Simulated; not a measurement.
Effect of the nuclear size on neutral flerovium, [Rn] 5f14 6d10 7s2 7p2. Method: Dirac Kohn-Sham, PBE, spin-unpolarised, spherical densities, finite nucleus; open shells are shared between the two j in proportion to 2j + 1; Fermi nuclear charge, rms radius 6.1 fm; computed with a radial shooting solver on a logarithmic mesh with Libxc functionals. The rms radius is varied about that value; shifts are against it.

[
 {"rms radius (fm)": "5.0843", "total energy shift (eV)": "-1050", "density at nucleus (e/bohr^3)": "5.013e+07", "1s1/2 shift (meV)": "-368000", "2s1/2 shift (meV)": "-80600", "6s1/2 shift (meV)": "-424", "6p1/2 shift (meV)": "-64.0", "7s1/2 shift (meV)": "-55.8", "7p1/2 shift (meV)": "-2.91", "7p3/2 shift (meV)": "2.95"},
 {"rms radius (fm)": "5.8778", "total energy shift (eV)": "-232", "density at nucleus (e/bohr^3)": "4.353e+07", "1s1/2 shift (meV)": "-81700", "2s1/2 shift (meV)": "-17900", "6s1/2 shift (meV)": "-94.1", "6p1/2 shift (meV)": "-14.3", "7s1/2 shift (meV)": "-12.4", "7p1/2 shift (meV)": "-0.650", "7p3/2 shift (meV)": "0.656"},
 {"rms radius (fm)": "6.1036", "total energy shift (eV)": "0", "density at nucleus (e/bohr^3)": "4.196e+07", "1s1/2 shift (meV)": "0.000", "2s1/2 shift (meV)": "0.000", "6s1/2 shift (meV)": "0.000", "6p1/2 shift (meV)": "0.000", "7s1/2 shift (meV)": "0.000", "7p1/2 shift (meV)": "0.000", "7p3/2 shift (meV)": "0.000"},
 {"rms radius (fm)": "6.5186", "total energy shift (eV)": "428", "density at nucleus (e/bohr^3)": "3.935e+07", "1s1/2 shift (meV)": "150000", "2s1/2 shift (meV)": "32900", "6s1/2 shift (meV)": "173", "6p1/2 shift (meV)": "26.3", "7s1/2 shift (meV)": "22.7", "7p1/2 shift (meV)": "1.20", "7p3/2 shift (meV)": "-1.21"},
 {"rms radius (fm)": "7.422", "total energy shift (eV)": "1360", "density at nucleus (e/bohr^3)": "3.466e+07", "1s1/2 shift (meV)": "479000", "2s1/2 shift (meV)": "104000", "6s1/2 shift (meV)": "550", "6p1/2 shift (meV)": "84.2", "7s1/2 shift (meV)": "72.2", "7p1/2 shift (meV)": "3.86", "7p3/2 shift (meV)": "-3.86"}
]

Slopes of the eigenvalues against <r^2> in GHz/fm^2, as finite differences over the two radii next to the reference (eigenvalue slopes, not the field-shift constants of lines): 1s1/2 7070000, 2s1/2 1540000, 6s1/2 8130, 6p1/2 1240, 7s1/2 1070, 7p1/2 56.4, 7p3/2 -56.8.

Run times: 5 timed runs behind this took 0.23 s of wall time each, on one thread (processor not recorded).
